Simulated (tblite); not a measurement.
Compound: C6H5NP2S.
Atom-mapped SMILES: `[CH3:1][S:2][c:3]1[cH:4][p:5][c:6]([C:7]#[N:8])[p:9][cH:10]1` (hydrogens: H11, H12, H13 on C1; H14 on C4; H15 on C10)

Geometry (GFN2-xTB, Å), atoms numbered from 1 in this order:
```xyz
15
C6H5NP2S angstrom
C     -3.068    0.140   -0.128
S     -1.955   -1.269    0.130
C     -0.320   -0.588    0.182
C      0.658   -1.559    0.374
P      2.368   -1.384    0.488
C      2.590    0.347    0.303
C      3.928    0.782    0.354
N      5.018    1.139    0.396
P      1.416    1.619    0.062
C     -0.092    0.769    0.042
H     -4.065   -0.289   -0.162
H     -2.997    0.833    0.706
H     -2.846    0.627   -1.073
H      0.302   -2.580    0.464
H     -0.942    1.422   -0.102
```

Computed values, GFN2-xTB/tblite, gas phase, harmonic and unscaled. This tight-binding method is rough: wavenumbers can miss measured ones by several per cent, in bad cases by 10 to 20. One conformer, not necessarily the lowest.

Problem. How many normal modes are there?

Solution. 15 atoms, non-linear: 3N − 6 = 39.

Problem. What is the point group of the computed structure, and how do the modes divide by symmetry?

Solution. Cs. The vibrations span 26 a′ + 13 a″.

Problem. How many distinct wavenumbers does the calculation give?

Solution. 39: Cs has no degenerate species.

Problem. How many fundamentals are allowed in the infrared by symmetry?

Solution. 39 of 39: in Cs every mode is allowed. All fundamentals are allowed in the Raman spectrum.

Problem. How far is the lowest real mode excited at 298.15 K, as a harmonic oscillator?

Solution. 35.6 cm⁻¹ is a vibrational temperature θ of 51 K. The population of v = 1 over v = 0 is exp(−θ/T) = 0.84, and the mean quantum number is 5.3.

Run time: the GFN2-xTB harmonic vibrations run behind this (15 atoms in its input) took 1.2 s (wall time) on one thread of Arm Neoverse N1, with a peak memory of 0.18 GiB. The host was shared with other jobs.
